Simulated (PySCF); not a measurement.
Computed magnetic data of one metal complex (SC-NEVPT2 in the d shell, PySCF, with spin-orbit coupling):

```csv
T / K,χT / cm³ K mol⁻¹,μeff / μB
2,0.615,2.22
5,0.616,2.22
10,0.617,2.22
20,0.619,2.22
30,0.621,2.23
50,0.625,2.24
75,0.631,2.25
100,0.636,2.26
150,0.647,2.27
200,0.658,2.29
250,0.669,2.31
300,0.680,2.33
```

Powder magnetisation at 2 K: 0.27 μB at 0.5 T, 0.52 μB at 1 T, 0.89 μB at 2 T, 1.09 μB at 3 T, 1.24 μB at 5 T, 1.27 μB at 7 T.

Problem. Which of these complexes, all computed at model or optimised geometries, gave the data?
A. [CuI5]3- (d9, square pyramidal)
B. [TiCl5]2- (d1, square pyramidal)
C. [Ti(CN)6]3- (d1, octahedral)
D. CuF2 (d9, linear)

Solution. D. CuF2 (d9, linear) has NEVPT2: 2S+1 = 2, 2.33 μB at 300 K, 2.22 μB at 10 K, 1.27 μB at 7 T. The others: [TiCl5]2- (d1, square pyramidal) has NEVPT2: 2S+1 = 2, 1.89 μB at 300 K, 0.44 μB at 10 K, 0.04 μB at 7 T; [Ti(CN)6]3- (d1, octahedral) has NEVPT2: 2S+1 = 2, 1.96 μB at 300 K, 0.50 μB at 10 K, 0.04 μB at 7 T; [CuI5]3- (d9, square pyramidal) has NEVPT2: 2S+1 = 2, 2.11 μB at 300 K, 2.04 μB at 10 K, 1.16 μB at 7 T.

The d shell alone is too small an active space for [Ti(CN)6]3- (an active orbital has only 0.69 squared overlap with the free ion's shell): its levels, fitted parameters, g values and moments show what this model gives and aren't sound predictions.

The d shell alone is too small an active space for [CuI5]3- (Cu(II) with such soft donors has much ligand-hole, Cu(I)-like character): its levels, fitted parameters, g values and moments show what this model gives and aren't sound predictions.

Time and hardware: 4 timed runs behind this (inputs of 3 to 13 atoms) took 1.8 to 88 s of wall time each, on one thread of Arm Neoverse V1. The hosts were shared with other jobs.
